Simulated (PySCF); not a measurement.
A GIAO shielding run with PySCF (density fitting, non-relativistic, gas phase) on `C1C([Si](O)(O)O)C1`, C$_{3}$H$_{8}$O$_{3}$Si:

```
$ OMP_NUM_THREADS=1 python probes_run.py task.json out

{"job": {"kind": "nmr", "xc": "PBE0", "basis": "pcSseg-1"}, "charge": 0, "multiplicity": 1}
O     -2.378525    -0.289214     0.650823
Si    -1.120096    -0.316814    -0.380837
O     -1.654751     0.214398    -1.824291
O     -0.641732    -1.862647    -0.548040
C      0.306812     0.753943     0.232727
C      1.717369     0.460260    -0.202388
C      1.315174     0.220528     1.213218
H     -2.992925     0.436731     0.607710
H     -1.133327     0.039359    -2.601805
H     -0.665932    -2.434192     0.213057
H      0.084249     1.808934     0.350068
H      2.372492     1.290862    -0.420354
H      1.882320    -0.399882    -0.833709
H      1.214701    -0.801514     1.545966
H      1.689756     0.887236     1.975942
```

Hardware: 1 thread of an Arm Neoverse N1, shared host. The job also computes population analyses, field gradients, ring-centre shieldings.

Question: How large is the calculation?

Answer: 64 electrons, 166 basis functions and 885 auxiliary functions.

Question: How long does it take, and how much memory does it need?

Answer: 34 s of wall time, with 12 SCF cycles and 4 response iterations; peak memory 0.75 GiB. Times on a shared host scatter by some tens of per cent.
